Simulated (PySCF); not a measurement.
How methods differ on the ionisation energy of Ra⁵¹⁺

Ra⁵¹⁺ [Kr] 4d1 (2D) → Ra⁵²⁺ [Kr] (1S), as a difference of total energies. All numbers are calculated (PySCF 2.14, the spin-free X2C one-electron Hamiltonian (Gaussian nucleus), in an even-tempered Gaussian basis (18 s from 6.6 bohr⁻², ratio 2.5; 14 p from 8.6 bohr⁻², ratio 2.5; 8 d from 8.6 bohr⁻², ratio 2.5; 4 f from 35 bohr⁻², ratio 2.7; 3 g from 53 bohr⁻², ratio 2.7)). The calculations carry no spin-orbit coupling.

```tsv
method	ionisation energy (eV)
UHF	2848.1
MN15	2855.3
M06-2X	2851.1
```

Breit and QED terms and the two-electron picture change are absent.

The reference lies between the lowest fine-structure levels, while these numbers refer to the centres of the terms.

For comparison: 2876 ± 4 eV (theoretical estimate listed by NIST; NIST Atomic Spectra Database, ionization energies).
